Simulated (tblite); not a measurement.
Compound: C2H13OPSi4.
Atom-mapped SMILES: `[CH2:1]=[CH:2][SiH2:3][P:4]([SiH3:5])[SiH2:6][O:7][SiH3:8]` (hydrogens: H9, H10 on C1; H11 on C2; H12, H13 on Si3; H14, H15, H16 on Si5; H17, H18 on Si6; H19, H20, H21 on Si8)

A start from a force field or distance geometry was refined with GFN2-xTB geometry optimisation, gas phase (tblite). Values at the start:

```tsv
coordinate	start
C1=C2	1.315 Å
C1–H9	1.082 Å
C1–H10	1.100 Å
C2–Si3	1.860 Å
C2–H11	1.108 Å
Si3–P4	2.123 Å
Si3–H12	1.473 Å
P4–Si5	2.147 Å
P4–Si6	2.131 Å
Si5–H14	1.472 Å
Si6–O7	1.722 Å
Si6–H17	1.493 Å
O7–Si8	1.734 Å
Si8–H19	1.453 Å
C1–C2–Si3	119.9°
C2–Si3–P4	116.3°
Si3–P4–Si5	120.2°
Si3–P4–Si6	119.7°
P4–Si6–O7	114.4°
Si5–P4–Si6	119.1°
Si6–O7–Si8	105.9°
```

Q: How do these coordinates change at the GFN2-xTB level?

A: 
```json
{"coordinate": "Si3–P4", "GFN2-xTB (Å or °)": "2.235", "change": "+0.112"}
{"coordinate": "O7–Si8", "GFN2-xTB (Å or °)": "1.623", "change": "-0.111"}
{"coordinate": "Si6–O7", "GFN2-xTB (Å or °)": "1.614", "change": "-0.108"}
{"coordinate": "P4–Si6", "GFN2-xTB (Å or °)": "2.221", "change": "+0.090"}
{"coordinate": "P4–Si5", "GFN2-xTB (Å or °)": "2.225", "change": "+0.078"}
{"coordinate": "Si6–H17", "GFN2-xTB (Å or °)": "1.463", "change": "-0.030"}
{"coordinate": "C2–Si3", "GFN2-xTB (Å or °)": "1.885", "change": "+0.025"}
{"coordinate": "C2–H11", "GFN2-xTB (Å or °)": "1.085", "change": "-0.023"}
{"coordinate": "C1–H10", "GFN2-xTB (Å or °)": "1.080", "change": "-0.020"}
{"coordinate": "C1=C2", "GFN2-xTB (Å or °)": "1.324", "change": "+0.009"}
{"coordinate": "Si8–H19", "GFN2-xTB (Å or °)": "1.462", "change": "+0.009"}
{"coordinate": "Si3–H12", "GFN2-xTB (Å or °)": "1.465", "change": "-0.008"}
{"coordinate": "Si5–H14", "GFN2-xTB (Å or °)": "1.464", "change": "-0.008"}
{"coordinate": "C1–H9", "GFN2-xTB (Å or °)": "1.078", "change": "-0.004"}
{"coordinate": "Si6–O7–Si8", "GFN2-xTB (Å or °)": "153.6", "change": "+47.7"}
{"coordinate": "Si3–P4–Si6", "GFN2-xTB (Å or °)": "99.2", "change": "-20.5"}
{"coordinate": "Si5–P4–Si6", "GFN2-xTB (Å or °)": "101.4", "change": "-17.7"}
{"coordinate": "Si3–P4–Si5", "GFN2-xTB (Å or °)": "102.5", "change": "-17.7"}
{"coordinate": "C1–C2–Si3", "GFN2-xTB (Å or °)": "124.9", "change": "+5.0"}
{"coordinate": "P4–Si6–O7", "GFN2-xTB (Å or °)": "109.5", "change": "-4.9"}
{"coordinate": "C2–Si3–P4", "GFN2-xTB (Å or °)": "112.5", "change": "-3.8"}
```

The energy falls by 40.2 kcal/mol over 190 L-BFGS steps, the largest force on an atom goes from 3.18 to 0.008 eV/Å, and the atoms move by 1.024 Å rms after alignment. Among the bonds, Si3–P4 and O7–Si8 change most and about equally (-0.111 to +0.112 Å). Bonds longer at the end by more than 0.005 Å: 6 of 20; shorter: 12. Among the dihedrals that turn most is H17–Si6–O7–Si8, from -25° to 155°. Rotational constants go from 1348, 378.8, 318.2 to 1322, 471.7, 416.1 MHz.

GFN2-xTB frequencies show an imaginary mode (46i cm⁻¹), so the point is no minimum at that level. 3 starts were optimised and ended at 0.00, 0.24 and 0.98 kcal/mol (GFN2-xTB); the lowest of these is shown.

These are computed values.

Wall-clock times with 21 atoms in the input: GFN2-xTB harmonic vibrations run, 1.3 s; GFN2-xTB geometry optimisation, 2.2 s. They ran on one thread of Arm Neoverse V2. Each time covers all that its run computed. The hosts were shared, so the times are rough.
